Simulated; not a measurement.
**Nudged elastic band run: CH$_{5}$FGe**

Input file:

```yaml
crystal:
  periodic: [false, false, false]
  atoms:
    - { symbol: Ge, position_ang: [0.435542, 0.084157, 0.057458] }
    - { symbol: C, position_ang: [0.930606, -0.021558, 1.933824] }
    - { symbol: H, position_ang: [0.040912, -0.126336, 2.555654] }
    - { symbol: H, position_ang: [1.577886, -0.882333, 2.10524] }
    - { symbol: H, position_ang: [1.463962, 0.880529, 2.239508] }
    - { symbol: H, position_ang: [1.643159, 0.172258, -0.877884] }
    - { symbol: H, position_ang: [-0.578489, 1.191711, -0.23582] }
    - { symbol: F, position_ang: [-0.362376, -1.404527, -0.339979] }
basis:
  gaussian: { orbitals: def2-SVP }
hamiltonian:
  xc: hf
neb:
  order_check: false
  images: 9
  f_tol: 0.03
  max_iterations: 60
  final_atoms:
    - { symbol: Ge, position_ang: [-0.53228472, -0.0439711, -1.38280579] }
    - { symbol: C, position_ang: [1.59235432, -0.05032513, 1.94221668] }
    - { symbol: H, position_ang: [0.67633826, -0.58846914, 1.7007609] }
    - { symbol: H, position_ang: [2.17877685, -0.63699715, 2.64843684] }
    - { symbol: H, position_ang: [1.34351286, 0.91218732, 2.38794521] }
    - { symbol: H, position_ang: [2.1841224, 0.11048995, 1.03941917] }
    - { symbol: H, position_ang: [-1.00860517, 1.29684038, -0.67860406] }
    - { symbol: F, position_ang: [-1.2830128, -1.10585414, -0.21936796] }
  initial_path:
    images:
      - { positions_ang: [[0.435542, 0.084157, 0.057458], [0.930606, -0.021558, 1.933824], [0.040912, -0.126336, 2.555654], [1.577886, -0.882333, 2.10524], [1.463962, 0.880529, 2.239508], [1.643159, 0.172258, -0.877884], [-0.578489, 1.191711, -0.23582], [-0.362376, -1.404527, -0.339979]] }
      - { positions_ang: [[0.35023395, 0.07055146, 0.04480595], [0.99050153, -0.02017378, 1.90218236], [0.07783881, -0.1659059, 2.47096507], [1.66046188, -0.8527756, 2.11286442], [1.46382884, 0.90427149, 2.22412955], [1.65971039, 0.1384726, -0.63570567], [-0.6048105, 1.21167657, -0.2908728], [-0.4465629, -1.39221584, -0.39036788]] }
      - { positions_ang: [[0.2649259, 0.05694592, 0.03215391], [1.05039705, -0.01878956, 1.87054071], [0.11476562, -0.20547581, 2.38627613], [1.74303776, -0.8232182, 2.12048884], [1.46369567, 0.92801397, 2.2087511], [1.67626178, 0.10468721, -0.39352734], [-0.631132, 1.23164214, -0.34592559], [-0.53074979, -1.37990468, -0.44075676]] }
      - { positions_ang: [[0.17961786, 0.04334038, 0.01950186], [1.11029258, -0.01740534, 1.83889907], [0.15169243, -0.24504571, 2.3015872], [1.82561364, -0.7936608, 2.12811326], [1.46356251, 0.95175646, 2.19337265], [1.69281317, 0.07090181, -0.15134901], [-0.6574535, 1.25160771, -0.40097839], [-0.61493669, -1.36759351, -0.49114565]] }
      - { positions_ang: [[0.09430981, 0.02973484, 0.00684982], [1.17018811, -0.01602112, 1.80725743], [0.18861925, -0.28461562, 2.21689827], [1.90818952, -0.76410339, 2.13573768], [1.46342934, 0.97549895, 2.1779942], [1.70936456, 0.03711642, 0.09082932], [-0.683775, 1.27157328, -0.45603119], [-0.69912358, -1.35528235, -0.54153453]] }
      - { positions_ang: [[0.00900176, 0.0161293, -0.00580223], [1.23008363, -0.0146369, 1.77561578], [0.22554606, -0.32418552, 2.13220934], [1.9907654, -0.73454599, 2.1433621], [1.46329618, 0.99924143, 2.16261575], [1.72591595, 0.00333102, 0.33300765], [-0.7100965, 1.29153885, -0.51108399], [-0.78331048, -1.34297119, -0.59192341]] }
      - { positions_ang: [[-0.09925554, 0.00410922, -0.28120294], [1.30253777, -0.02177454, 1.80893596], [0.3157045, -0.37704224, 2.04591965], [2.02836769, -0.71503622, 2.24437705], [1.43933952, 0.98183061, 2.20768164], [1.81755724, 0.02476281, 0.47428995], [-0.76979824, 1.29259915, -0.544588], [-0.88325094, -1.29554778, -0.51741232]] }
      - { positions_ang: [[-0.20751283, -0.00791086, -0.55660365], [1.37499191, -0.02891219, 1.84225614], [0.40586294, -0.42989897, 1.95962996], [2.06596998, -0.69552646, 2.345392], [1.41538285, 0.96441979, 2.25274754], [1.90919853, 0.04619459, 0.61557226], [-0.82949997, 1.29365946, -0.57809202], [-0.98319141, -1.24812437, -0.44290123]] }
      - { positions_ang: [[-0.31577013, -0.01993094, -0.83200436], [1.44744605, -0.03604984, 1.87557632], [0.49602138, -0.48275569, 1.87334027], [2.10357227, -0.67601669, 2.44640695], [1.39142619, 0.94700897, 2.29781343], [2.00083982, 0.06762638, 0.75685456], [-0.8892017, 1.29471977, -0.61159603], [-1.08313187, -1.20070096, -0.36839014]] }
      - { positions_ang: [[-0.42402743, -0.03195102, -1.10740508], [1.51990019, -0.04318748, 1.9088965], [0.58617982, -0.53561241, 1.78705059], [2.14117456, -0.65650692, 2.54742189], [1.36746952, 0.92959814, 2.34287932], [2.09248111, 0.08905817, 0.89813687], [-0.94890344, 1.29578007, -0.64510005], [-1.18307233, -1.15327755, -0.29387905]] }
      - { positions_ang: [[-0.53228472, -0.0439711, -1.38280579], [1.59235432, -0.05032513, 1.94221668], [0.67633826, -0.58846914, 1.7007609], [2.17877685, -0.63699715, 2.64843684], [1.34351286, 0.91218732, 2.38794521], [2.1841224, 0.11048995, 1.03941917], [-1.00860517, 1.29684038, -0.67860406], [-1.2830128, -1.10585414, -0.21936796]] }
```

Command:

```bash
$ dft run input.yaml --threads 1 --pin off --max-ram 2048MiB --backend cpu --events-out ev --progress --plain --runs-dir out
```

Output, in part (warnings, iteration lines, the closing report on the highest movable image, with atoms numbered from 0):

```
NEB end point (image 0): max|allowed force component| = 5.812e-3 eV/Å (the criterion of neb.relax_end_points is 1.000e-2)
NEB end point (image 10): max|allowed force component| = 5.826e-3 eV/Å (the criterion of neb.relax_end_points is 1.000e-2)
NEB iter   1: max|band force component| = 1.396e1 eV/Å  barrier→ = 6.3260 eV  barrier← = 5.3475 eV  Δτ_max = 0.1924 Å  (391 SCF iters)
NEB iter   2: max|band force component| = 5.801e0 eV/Å  barrier→ = 4.5746 eV  barrier← = 3.5961 eV  Δτ_max = 0.2000 Å  (296 SCF iters)
NEB iter   3: max|band force component| = 2.490e0 eV/Å  barrier→ = 3.9160 eV  barrier← = 2.9375 eV  Δτ_max = 0.2000 Å  (295 SCF iters)
NEB iter   4: max|band force component| = 1.634e0 eV/Å  barrier→ = 3.9104 eV  barrier← = 2.9319 eV  Δτ_max = 0.2000 Å  (299 SCF iters)
NEB iter   5: max|band force component| = 2.410e0 eV/Å  barrier→ = 3.3490 eV  barrier← = 2.3705 eV  Δτ_max = 0.1005 Å  (294 SCF iters)
NEB iter   6: max|band force component| = 7.577e-1 eV/Å  barrier→ = 3.4386 eV  barrier← = 2.4601 eV  Δτ_max = 0.1023 Å  (305 SCF iters)
NEB iter   7: max|band force component| = 5.555e-1 eV/Å  barrier→ = 3.3261 eV  barrier← = 2.3476 eV  Δτ_max = 0.0850 Å  (294 SCF iters)
NEB iter   8: max|band force component| = 2.738e0 eV/Å  barrier→ = 3.3113 eV  barrier← = 2.3328 eV  CI = image 4  Δτ_max = 0.1976 Å  (301 SCF iters)
NEB iter   9: max|band force component| = 2.586e0 eV/Å  barrier→ = 3.4533 eV  barrier← = 2.4748 eV  CI = image 4  Δτ_max = 0.1991 Å  (303 SCF iters)
NEB iter  10: max|band force component| = 7.822e-1 eV/Å  barrier→ = 3.8310 eV  barrier← = 2.8525 eV  CI = image 4  Δτ_max = 0.0650 Å  (307 SCF iters)
NEB iter  11: max|band force component| = 2.491e-1 eV/Å  barrier→ = 3.8139 eV  barrier← = 2.8354 eV  CI = image 4  Δτ_max = 0.0291 Å  (306 SCF iters)
NEB iter  12: max|band force component| = 7.805e-2 eV/Å  barrier→ = 3.8106 eV  barrier← = 2.8321 eV  CI = image 4  Δτ_max = 0.0152 Å  (289 SCF iters)
NEB iter  13: max|band force component| = 3.789e-2 eV/Å  barrier→ = 3.8101 eV  barrier← = 2.8316 eV  CI = image 4  Δτ_max = 0.0108 Å  (282 SCF iters)
NEB iter  14: max|band force component| = 2.305e-2 eV/Å  barrier→ = 3.8098 eV  barrier← = 2.8313 eV  CI = image 4  Δτ_max = 0.0000 Å  (582 SCF iters)
Total energy: -60276.16370653 eV, -2215.1081595638 hartree
Atom 0 at     0.327347     0.064946    -0.399114 Å, force    -0.024851    -0.017161    -0.009434 eV/Å
Atom 1 at     1.067016     0.012303     1.737171 Å, force     0.008685    -0.013628     0.003969 eV/Å
Atom 2 at     0.197396    -0.504054     2.142925 Å, force    -0.000087     0.006078    -0.005335 eV/Å
Atom 3 at     1.967180    -0.545138     1.989159 Å, force     0.001349     0.001447     0.003713 eV/Å
Atom 4 at     1.142928     1.038449     2.089608 Å, force     0.003517     0.001001    -0.002639 eV/Å
Atom 5 at     1.706077    -0.207179     0.205944 Å, force     0.003770     0.007510     0.014990 eV/Å
Atom 6 at    -0.491535     1.312304    -0.114220 Å, force    -0.001420     0.002627    -0.000441 eV/Å
Atom 7 at    -0.765207    -1.277730    -0.213471 Å, force     0.009036     0.012125    -0.004825 eV/Å
Dipole moment:     0.348771     0.364445     0.174014 e Å
```

The run converged. Neighbouring images differ by up to 2.0 eV, so the band resolves the path poorly. A vibrational analysis at the climbing image gives one clearly imaginary mode, 1629i cm⁻¹: a first-order saddle point. The orbitals stay closed-shell, which can raise the energy where a bond breaks towards radicals; this wasn't checked here.

Final band (atoms are numbered from 1 in the order of the input):

```
image  path coordinate (Å)  energy (eV)  Ge1–C2 (Å)  Ge1–H6 (Å)  C2–H6 (Å)
    0                 0.00         0.00        1.94        1.53       2.91
    1                 0.53         0.01        1.94        1.53       2.90
    2                 1.05         0.26        1.92        1.52       2.60
    3                 1.58         1.80        1.98        1.48       2.12
    4                 2.11         3.81        2.26        1.53       1.67
    5                 2.54         2.31        2.47        1.75       1.27
    6                 2.98         1.24        2.85        2.11       1.11
    7                 3.41         1.05        3.20        2.53       1.09
    8                 3.85         1.00        3.48        2.92       1.09
    9                 4.28         0.98        3.70        3.27       1.09
   10                 4.71         0.98        3.95        3.64       1.09
```

Time of the run: 2.8 min on 1 thread of Arm Neoverse V2 (shared host), peak memory 0.16 GiB.
